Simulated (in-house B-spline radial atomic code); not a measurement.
Neutral protactinium is squeezed into an impenetrable sphere of radius R (the orbitals vanish at R). Computed with a radial B-spline atomic code at the basis-set limit: Dirac-Kohn-Sham LDA VWN5, spherical fractional occupations, Fermi nucleus of rms radius 5.69952 fm.

Energies in eV above the free atom in [Rn] 5f2 6d1 7s2:

| R (bohr) | highest level (eV) | [Rn] 5f2 6d1 7s2 | [Rn] 5f2 6f1 7s2 | [Xe] 4f14 5d10 5f2 6s2 6p5 6d1 6f1 7s2 |
| --- | --- | --- | --- | --- |
| 7.93 | -1.37 | 0.5774 | 9.322 | 31.07 |
| 6.09 | 0.41 | 3.576 | 16.05 | 37.56 |
| 4.6 | 5.82 | 17.56 | 37.35 | 59.42 |
| 4.37 | 8.33 | 23.04 | 44.71 | 67.12 |
| 3.84 | 17.5 | 45.06 | 72.42 | 96.28 |
| 3.28 | 37.3 | 99.65 | 136.2 | 163.4 |
| 2.52 | 109 | 350.8 | 408.7 | 448.2 |
| 2.39 | 133 | 446.9 | 509.7 | 553.2 |
| 1.83 | 339 | 1446 | 1537 | 1608 |
| 1.55 | 582 | 2906 | 3011 | 3106 |

(1) Does [Rn] 5f2 6f1 7s2 fall below [Rn] 5f2 6d1 7s2 under compression?

(2) Does [Xe] 4f14 5d10 5f2 6s2 6p5 6d1 6f1 7s2 fall below [Rn] 5f2 6d1 7s2 under compression?

The highest level is first positive in the row R = 6.09 bohr, pushed up by confinement above the zero of the free ion's potential. Each configuration is held fixed and needn't be the lowest in the sphere.

## Answers

(1) No, it stays above over the whole range.

(2) No, it stays above over the whole range.

Cost: 31 timed runs behind this took 0.99 to 2.4 s of wall time each (median 1.1 s), on one thread (processor not recorded).
